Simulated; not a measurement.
A nudged elastic band was laid between two geometries of C3H6OSi (11 atoms, charge 0, multiplicity 1).

Level of theory: RKS PBE-D4/6-31G*.

```json
{
  "movable images": "7",
  "climbing image": "yes",
  "spring": "5.0 eV/Å²",
  "optimiser": "quadratic models (default)",
  "start path": "through a guess of the saddle point",
  "force threshold": "0.05 eV/Å",
  "iteration limit": "60",
  "end points": "relaxed"
}
```

Initial state:

```xyz
11
Properties=species:S:1:pos:R:3
C 0.157 -1.889 1.707
O 1.021 -1.471 0.613
C 0.590 -0.435 -0.049
C 0.213 0.542 -0.697
Si -0.325 1.980 -1.658
H 0.057 -1.072 2.440
H 0.656 -2.756 2.160
H -0.834 -2.173 1.316
H -1.620 2.506 -1.111
H 0.689 3.086 -1.600
H -0.539 1.624 -3.100
```

Final state:

```xyz
11
Properties=species:S:1:pos:R:3
C 0.110 -1.952 1.637
O 1.048 -1.438 0.650
C 0.617 -0.401 -0.012
C 0.241 0.579 -0.656
Si -0.290 2.030 -1.601
H -0.821 -2.274 1.140
H -0.109 -1.175 2.388
H 0.615 -2.809 2.103
H -1.258 2.850 -0.798
H 0.886 2.896 -1.949
H -0.972 1.639 -2.881
```

Task: What changes between the two ends?

Result: No bond is made or broken. The dihedral H6–C1–O2–C3 goes from -60 to 61°.

Task: What energy profile does the band end with?

Result: The forces met the threshold. The highest image is number 3 of 0 to 8, 1.2 kcal/mol above the ends, which have the same energy within 2 meV. A vibrational analysis at the climbing image gives one clearly imaginary mode, 149i cm⁻¹: a first-order saddle point.

```
image  path coordinate (Å)  energy (kcal/mol)  dihedral H6–C1–O2–C3 (°)
    0                 0.00                0.0                       -60
    1                 0.65                0.1                       -53
    2                 1.29                0.7                       -30
    3                 1.94                1.2                         0
    4                 2.50                0.8                        27
    5                 3.06                0.2                        48
    6                 3.62                0.0                        60
    7                 4.18                0.0                        61
    8                 4.74                0.0                        61
```

Task: What is the geometry of the highest image?

Result: 
```xyz
11
Properties=species:S:1:pos:R:3
C 0.141 -1.920 1.702
O 0.865 -1.590 0.479
C 0.499 -0.498 -0.125
C 0.201 0.534 -0.727
Si -0.280 2.028 -1.629
H -0.626 -1.161 1.912
H 0.875 -1.962 2.522
H -0.323 -2.907 1.557
H -1.441 2.688 -0.942
H 0.845 3.021 -1.690
H -0.691 1.711 -3.038
```

Task: What are the harmonic wavenumbers there?

Result: 149i, 9i, 109, 125, 233, 421, 488, 590, 659, 663, 905, 909, 913, 923, 1127, 1143, 1267, 1438, 1463, 1475, 2175, 2177, 2179, 2253, 3001, 3094, 3109 cm⁻¹.

The run took 2.4 min on 1 thread of AMD EPYC 7R43 64-Core Processor (Zen 3) (shared host), peak memory 0.14 GiB.
